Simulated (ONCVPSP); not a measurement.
Pseudopotential generation for Au (Z = 79): ONCV, PBE, scalar-relativistic.

ONCVPSP 4.0.1 input, shortened (lines: element, Z, core and valence counts, functional; n l f; lmax; l rc ep ncon nbas qcut; lloc lpopt rc5 dvloc0; l nproj debl; icmod fcfact rcfact), PBE, scalar-relativistic:

```
  Au 79.00    9    5        4      upf
    1    0    2.00
    2    0    2.00
    2    1    6.00
    3    0    2.00
    3    1    6.00
    3    2   10.00
    4    0    2.00
    4    1    6.00
    4    2   10.00
    4    3   14.00
    5    0    2.00
    5    1    6.00
    5    2   10.00
    6    0    1.00
    3
    0    0.50    0.00    4    7   22.40
    1    1.10    0.00    3    7    8.50
    2    2.15    0.00    3    8    7.30
    3    0.55    0.00    4    8   28.10
    4    3    0.45    6.00
    0    2    2.40
    1    2    2.90
    2    2    2.10
    3    2    0.70
    3    4.75    1.15
```

All-electron outer shells of the reference configuration (PBE, scalar-relativistic, ld1.x):

```csv
shell,level (eV),outermost node (bohr),outermost maximum (bohr)
4d,-325.90,0.20,0.41
5s,-108.37,0.48,0.84
4f,-81.12,–,0.37
5p,-59.78,0.52,0.96
5d,-6.88,0.56,1.21
6s,-5.76,1.11,2.32
```

Q: Does the generator finish with these settings?

A: No. ONCVPSP 4.0.1 stopped with "ERROR pspot: first pseudo wave function has node, program will stop": the optimised pseudo-wave of the first projector has a node, so the radial equation cannot be inverted for a potential. It happened in the s channel.

Run time: the ONCVPSP run behind this lasted 0.38 s of wall time on one thread (processor not recorded).
